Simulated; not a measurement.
Results of a calculation; reference values are marked as such.
Cm LXIX, 28 electrons, occupied as [Ar] 3d10. Level of theory: non-relativistic Kohn-Sham, LDA (Slater exchange, Perdew-Wang correlation), spin-unpolarised, spherical densities, point nucleus; relativity is left out, which matters for an element this heavy (a radial shooting solver on a logarithmic mesh with Libxc functionals).

Normalised radial functions P(r) = r R(r), r in bohr:

```
   r/bohr * 2p, o 3d (the largest magnitude, 4.18, reaches the edge; | marks zero, & curves that meet)
0.0009424 &
 0.001063 &
 0.001198 &
 0.001351 &
 0.001523 &
 0.001717 o*
 0.001921 o*
 0.002165 o*
 0.002442 o*
 0.002753 o*
 0.003104 o *
   0.0035 o *
 0.003946 o  *
 0.004413 o   *
 0.004976 o   *
  0.00561 o    *
 0.006326 o      *
 0.007132 o       *
 0.008042 o         *
 0.009067 o           *
  0.01014 |o            *
  0.01143 |o               *
  0.01289 |o                  *
  0.01454 |o                      *
  0.01639 | o                        *
  0.01848 |  o                            *
  0.02083 |  o                                *
   0.0233 |   o                                   *
  0.02628 |     o                                     *
  0.02963 |      o                                        *
   0.0334 |         o                                         *
  0.03766 |           o                                         *
  0.04246 |              o                                       *
  0.04788 |                 o                                    *
  0.05355 |                     o                              *
  0.06038 |                         o                      *
  0.06808 |                            o              *
  0.07676 |                                o    *
  0.08654 |                              *    o
  0.09758 |                       *             o
     0.11 |                 *                   o
   0.1231 |            *                       o
   0.1387 |       *                          o
   0.1564 |    *                         o
   0.1764 |  *                      o
   0.1989 |*                   o
   0.2242 |*             o
   0.2528 *          o
   0.2828 *      o
   0.3188 *   o
   0.3595 * o
   0.4053 *o
    0.457 &
   0.5152 &
   0.5809 &
   0.6498 &
   0.7326 &
    0.826 &
   0.9314 &
```

2p: eigenvalue -22953 eV, 0 radial nodes, <r> = 0.0553 bohr, 90 % of the charge inside 0.0890 bohr. 3d: eigenvalue -8208.1 eV, 0 radial nodes, <r> = 0.130 bohr, 90 % of the charge inside 0.198 bohr.

Time and hardware: the run behind this took 0.06 s of wall time on one thread (processor not recorded).
